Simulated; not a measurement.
**A barrier at the coupled-cluster level**

Start structure (AlBHCl$_{5}$, singlet), relaxed at PBE0-D4/def2-TZVP:

```csv
atom,x (Å),y (Å),z (Å)
Al1,-0.8488,0.9230,-1.1868
H2,0.4287,0.7495,-2.0753
Cl3,-2.7083,0.2266,-1.8750
Cl4,-0.8931,2.3819,0.3253
B5,1.0333,-1.0571,1.2139
Cl6,-0.5097,-1.1840,0.3495
Cl7,2.1491,0.1833,0.8042
Cl8,1.3488,-2.2232,2.4443
```

The step: BCl₃ ([Cl][B]([Cl])[Cl]) + AlHCl₂ ([Cl][AlH][Cl]) → AlCl₃ ([Cl][Al]([Cl])[Cl]) + BHCl₂ ([Cl][BH][Cl]) (still joined by a long Al–H, B–Cl bond); bonds formed: H2–B5; dative contacts that become bonds: Al1–Cl6; bonds weakened to dative contacts: Al1–H2, B5–Cl6. Program: an electronic-structure code. Basis: def2-TZVPP and def2-QZVPP. Cores are frozen in the correlated methods. Extrapolation: Hartree–Fock as exp(−7.88 √X), correlation as X^−2.97. Energies below are by CCSD(T) at an estimated basis limit (MP2 extrapolated from triple and quadruple zeta, plus CCSD(T) − MP2 in triple zeta).

**Question.** What are the electronic barrier and the energy of the step, from the start structure to the end structure? (An estimate is asked for; the value comes from the calculation.)

**Answer.** By the calculation: Barrier 2.09 kcal/mol; step energy -14.47 kcal/mol (downhill); reverse barrier, their difference, 16.56 kcal/mol. Barrier and step energy count from the start structure, the reverse barrier from the end structure.

The saddle point: One imaginary mode of 135i cm⁻¹.
```csv
pair,start (Å),saddle (Å),end (Å)
Al1–Cl6,2.63,2.53,2.18
H2–B5,3.80,2.29,1.27
Al1–H2,1.57,1.58,1.78
B5–Cl6,1.77,1.81,2.11
```

Zero-point energy (harmonic, PBE0-D4): ZPE is 11.77 kcal/mol at the start and 11.61 kcal/mol at the saddle, so the barrier goes from 2.09 to 1.93 kcal/mol.

The T1 diagnostic stays at or below 0.011.

Ligand swaps between two centres remove the fluorinated layer in thermal atomic layer etching, and scramble precursors in the gas phase.

Labels in which every atom is bracketed show which atoms are joined, not bond orders.

For scale, one of the runs: CCSD(T)/def2-TZVPP, 297 basis functions, launched by `dft run in.yaml --threads 4 --pin off --events-out ev --progress --plain --max-ram 46080MiB --backend cuda --devices 0, --max-vram 37GiB`. Hardware: 4 CPU threads of an AMD EPYC 7R13 and a share of one NVIDIA H100, shared host. Wall time 6 s; peak host memory 0.87 GiB.
